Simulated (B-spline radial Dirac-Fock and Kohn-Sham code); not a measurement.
The M5 (3d5/2) hole of astatine ions: width and yield against charge

Calculated with a radial B-spline solver, using independent-particle rates on relativistic LDA orbitals of the hole state (multipoles up to L = 3, Coulomb Auger matrix elements, transition energies from Dirac-Fock). Tabulated ground configurations, configuration averages; single configurations, so decays that open only by mixing (as 1s 2s² with 1s 2p² in Be-like ions) are missing and such tiny yields are far too low.

```tsv
ion	configuration	radiative (eV)	non-radiative (eV)	yield
At	[Xe] 4f14 5d10 6s2 6p5	0.0981	2.87	0.0330
At⁺	[Xe] 4f14 5d10 6s2 6p4	0.0981	2.87	0.0330
At²⁺	[Xe] 4f14 5d10 6s2 6p3	0.0981	2.87	0.0330
At³⁺	[Xe] 4f14 5d10 6s2 6p2	0.0981	2.88	0.0330
At⁴⁺	[Xe] 4f14 5d10 6s2 6p1	0.0982	2.88	0.0330
At⁵⁺	[Xe] 4f14 5d10 6s2	0.0982	2.88	0.0330
At⁶⁺	[Xe] 4f14 5d10 6s1	0.0982	2.88	0.0329
At⁷⁺	[Xe] 4f14 5d10	0.0983	2.89	0.0329
```
